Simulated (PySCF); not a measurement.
## Does the structure fit the spectrum?

A compound C4H12O2Si2 gives the data below (simulated from a calculation) and was assigned the structure `[SiH3]O[C@H]1COCC[SiH2]1`.

13C{1H} NMR (computed): δ 68.2 (CH2, 2C), 35.8 (CH2), -2.6 (CH2).

1H NMR (500 MHz, computed): δ 5.35 (m, 1H), 4.56 (m, 2H), 4.37 (m, 2H), 4.01 (t, 3H), 2.19 (m, 1H), 1.37 (m, 1H), -0.32 (m, 2H).

Method: GIAO PBE0/pcSseg-1 shieldings, geometry from GFN2-xTB, in PySCF 2.14.0 with density-fitted response routines (one conformer, relativity neglected, in vacuum, one averaged value for each set of equivalent atoms).

δ = σ(ref) − σ, references computed at the same level: 1H, 13C against TMS.

**Question.** Compare with the shifts computed for the proposed structure, pairing carbons in order of shift.

**Answer.** Numbering as in the mapped SMILES `[SiH3:1][O:2][C@H:3]1[CH2:4][O:5][CH2:6][CH2:7][SiH2:8]1` (H(Xn): hydrogen on atom n).

| atom | computed for proposal | given list | difference |
| --- | --- | --- | --- |
| C4 | 78.0 | 68.2 | +9.8 |
| C6 | 71.4 | 68.2 | +3.2 |
| C3 | 63.0 | 35.8 | +27.2 |
| C7 | 12.6 | -2.6 | +15.2 |

The rms difference is 16.4 ppm and the largest +27.2 ppm at C3 (sp3 CH bonded to O and Si). The proposal also would give 4 carbon signals, not 3. The carbon types in order of shift don't match either: CH2, CH2, CH, CH2 for the proposal against CH2, CH2, CH2, CH2 in the data. The proposal doesn't fit.

**Question.** Which isomer fits?

**Answer.** SMILES O1[SiH](C[SiH3])OCCC1.

- Carbon types of the structure: 4 × CH2, leaving 4 H on heteroatoms.
- δC 68.2: sp3 CH2 bonded to O; deshielded by the electronegative neighbour.
- δC -2.6: sp3 CH2 bonded to 2 Si; an electropositive neighbour leaves it electron-rich and shielded.
- δH 4.56, 4.37: hydrogen on an sp3 CH2 bonded to O; its carbon carries O, which withdraws density.
- δH -0.32: hydrogen on an sp3 CH2 bonded to 2 Si; an electropositive neighbour shields it, as in TMS itself.

Other isomers checked: C=C[Si@H](OC)[SiH2]OC (rms 60.5 ppm).

The data come from this structure; uniqueness wasn't tested.

Shifts are as computed. Against solution values, carbons near 30 ppm lie about +3 ppm off and those near 130 ppm about +5 ppm. Of 1211 compounds with measured shifts, 218 miss one by over three times the rms of a fit or turn the order of signals round; such compounds aren't used in these exercises. Multiplicities follow the n + 1 count of equivalent neighbours, as no J values were calculated; m marks all less simple cases, F and P coupling included.

Cost: 3 timed runs behind this (PBE0/pcSseg-1 NMR shielding; inputs of 20 atoms) took 49 s to 2 min of wall time each, on one thread of various Arm Neoverse and Intel Xeon processors. The hosts were shared with other jobs, which can slow a run.
